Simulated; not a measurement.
trans-FeCl2(NCMe)4 (C₈H₁₂Cl₂FeN₄). Charge 0, multiplicity 5. Geometry PBE-D4/def2-SVP, basis def2-TZVP.

```xyz
27

C    -2.461   -1.059    1.941
C    -3.527   -1.514    2.819
C     2.459    1.055   -1.939
C     3.541    1.519   -2.792
C     1.830   -2.605    0.881
C     2.649   -3.742    1.269
C    -1.840    2.600   -0.899
C    -2.650    3.746   -1.279
Cl    0.850    1.213    1.777
Cl   -0.868   -1.227   -1.802
Fe   -0.010   -0.007   -0.013
N    -1.604   -0.694    1.235
N     1.588    0.682   -1.254
N     1.173   -1.690    0.568
N    -1.191    1.678   -0.592
H    -3.149   -1.633    3.855
H    -3.922   -2.490    2.472
H    -4.361   -0.783    2.834
H     3.758    2.588   -2.594
H     3.264    1.407   -3.860
H     4.465    0.935   -2.606
H     3.556   -3.397    1.805
H     2.963   -4.315    0.374
H     2.083   -4.421    1.939
H    -2.713    4.467   -0.439
H    -3.676    3.424   -1.547
H    -2.207    4.265   -2.153
```

| run | HOMO (eV) | LUMO (eV) |
| --- | --- | --- |
| A | -3.09 | -2.53 |
| B | -3.04 | -2.12 |
| C | -4.60 | -0.10 |
| D | -3.10 | -1.57 |

Single mean-field runs in def2-TZVP are fitted with def2-universal-jkfit. Another isomer (quintet) lies 0.72 eV lower at PBE0-D4/def2-TZVP; other spin states weren't run for this one.

HOMO and LUMO are taken over both spins.

Question: The runs used LDA (SPW92), PBE, PBE0, r2SCAN. Estimate which is which.

Answer: A LDA (SPW92) (0 % exact exchange); B PBE (0 % exact exchange); C PBE0 (25 % exact exchange); D r2SCAN (0 % exact exchange). Exact exchange lowers occupied and raises empty levels; among semilocal functionals meta-GGAs tend to open the gap a little, and such runs are hard to tell apart. The gap grows from 0.57 eV (LDA (SPW92)) to 4.49 eV (PBE0).

Cost: 4 timed runs behind this (inputs of 27 atoms) took 3.2 to 4.9 s of wall time each, on one NVIDIA H100 GPU, with 2 threads of AMD EPYC 7R13. Of these: PBE0-D4/def2-TZVP single point, 4 s; PBE-D4/def2-TZVP single point, 4.3 s. Launch command: `dft run in.yaml --threads 2 --pin off --events-out ev --progress --plain --max-ram 22528MiB --backend cuda --devices 0, --max-vram 18GiB`. This isn't a like-for-like benchmark. The hosts and some GPUs were shared with other jobs. The program was a development build.
